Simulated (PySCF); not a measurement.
Peak assignment

Geometry:
```json
{"atom": "Si1", "x (Å)": "0.018", "y (Å)": "0.024", "z (Å)": "0.702"}
{"atom": "H2", "x (Å)": "0.118", "y (Å)": "0.031", "z (Å)": "2.189"}
{"atom": "O3", "x (Å)": "1.513", "y (Å)": "0.184", "z (Å)": "0.029"}
{"atom": "C4", "x (Å)": "2.358", "y (Å)": "1.304", "z (Å)": "0.160"}
{"atom": "C5", "x (Å)": "3.667", "y (Å)": "1.027", "z (Å)": "-0.539"}
{"atom": "H6", "x (Å)": "1.869", "y (Å)": "2.194", "z (Å)": "-0.276"}
{"atom": "H7", "x (Å)": "2.539", "y (Å)": "1.527", "z (Å)": "1.229"}
{"atom": "H8", "x (Å)": "4.341", "y (Å)": "1.893", "z (Å)": "-0.462"}
{"atom": "H9", "x (Å)": "4.167", "y (Å)": "0.155", "z (Å)": "-0.093"}
{"atom": "H10", "x (Å)": "3.493", "y (Å)": "0.813", "z (Å)": "-1.604"}
{"atom": "O11", "x (Å)": "-0.928", "y (Å)": "1.266", "z (Å)": "0.179"}
{"atom": "C12", "x (Å)": "-2.324", "y (Å)": "1.371", "z (Å)": "0.343"}
{"atom": "C13", "x (Å)": "-2.822", "y (Å)": "2.597", "z (Å)": "-0.384"}
{"atom": "H14", "x (Å)": "-2.817", "y (Å)": "0.463", "z (Å)": "-0.049"}
{"atom": "H15", "x (Å)": "-2.578", "y (Å)": "1.438", "z (Å)": "1.419"}
{"atom": "H16", "x (Å)": "-3.912", "y (Å)": "2.703", "z (Å)": "-0.269"}
{"atom": "H17", "x (Å)": "-2.340", "y (Å)": "3.503", "z (Å)": "0.013"}
{"atom": "H18", "x (Å)": "-2.588", "y (Å)": "2.528", "z (Å)": "-1.456"}
{"atom": "O19", "x (Å)": "-0.641", "y (Å)": "-1.385", "z (Å)": "0.164"}
{"atom": "C20", "x (Å)": "-0.031", "y (Å)": "-2.655", "z (Å)": "0.207"}
{"atom": "C21", "x (Å)": "-0.915", "y (Å)": "-3.660", "z (Å)": "-0.493"}
{"atom": "H22", "x (Å)": "0.961", "y (Å)": "-2.611", "z (Å)": "-0.278"}
{"atom": "H23", "x (Å)": "0.137", "y (Å)": "-2.963", "z (Å)": "1.257"}
{"atom": "H24", "x (Å)": "-0.454", "y (Å)": "-4.659", "z (Å)": "-0.481"}
{"atom": "H25", "x (Å)": "-1.896", "y (Å)": "-3.721", "z (Å)": "0.001"}
{"atom": "H26", "x (Å)": "-1.077", "y (Å)": "-3.361", "z (Å)": "-1.539"}
```

[PySCF 2.14.0 with density-fitted response routines: shielding tensors at B3LYP/pcSseg-1 (GIAO); geometry from PBE0-D3(BJ)/def2-SVP; a single conformation; non-relativistic Hamiltonian; isolated molecule; fast rotation and ring inversion assumed for equivalent nuclei]

Scale: 13C, 1H against TMS (reference shieldings calculated alike).

(1) Assign these signals to the numbered atoms. 13C{1H} NMR (computed): δ 60.5 (CH2), 20.3 (CH3).

(2) Assign these signals to the numbered atoms. 1H NMR (400 MHz, computed): δ 4.52 (s, 1H), 3.80 (q, 6H), 1.25 (t, 9H).

Answers

(1) 
```tsv
δ (ppm)	atoms	environment	reason
60.5	C4/C12/C20	carbon bonded to C, O, 2 H	–
20.3	C5/C13/C21	carbon bonded to C, 3 H	–
```

(2) 
4.52 → H2, hydrogen on a silicon bonded to 3 O
3.80 → H6/H7/H14/H15/H22/H23, hydrogen on a carbon bonded to C, O
1.25 → H8/H9/H10/H16/H17/H18/H24/H25/H26, hydrogen on a carbon bonded to C

Shifts are as computed. Against solution values, carbons near 30 ppm lie about +2 ppm off and those near 130 ppm about +6 ppm. Of 1211 compounds with measured shifts, 218 miss one by over three times the rms of a fit or turn the order of signals round; such compounds aren't used in these exercises. Multiplicities follow the n + 1 count of equivalent neighbours, as no J values were calculated; m marks all less simple cases, F and P coupling included.

Cost: the B3LYP/pcSseg-1 NMR shielding run behind this (26 atoms in its input) needed 19 s of wall time on 2 threads of AMD EPYC 9R45, with a peak memory of 2.2 GiB. The host was shared, so the time is rough.
